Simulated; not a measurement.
The gradient vanishes at this geometry of GeHCl3.

```xyz
5

Ge    -0.0095    -0.0023     0.1410
Cl    -0.1784     1.9928    -0.5836
Cl     1.8635    -0.7940    -0.4907
Cl    -1.5642    -1.1701    -0.7268
H     -0.1115    -0.0265     1.6602
```
Charge 0, spin multiplicity 1.

Problem. Minimum or saddle, according to r2SCAN/def2-TZVP, unrestricted as run?

Solution. Minimum. Harmonic wavenumbers (cm⁻¹): 142, 142, 180, 416, 446, 446 (the lowest ones). No other multiplicity that converged ends lower. At this point <S²> = 0.00.
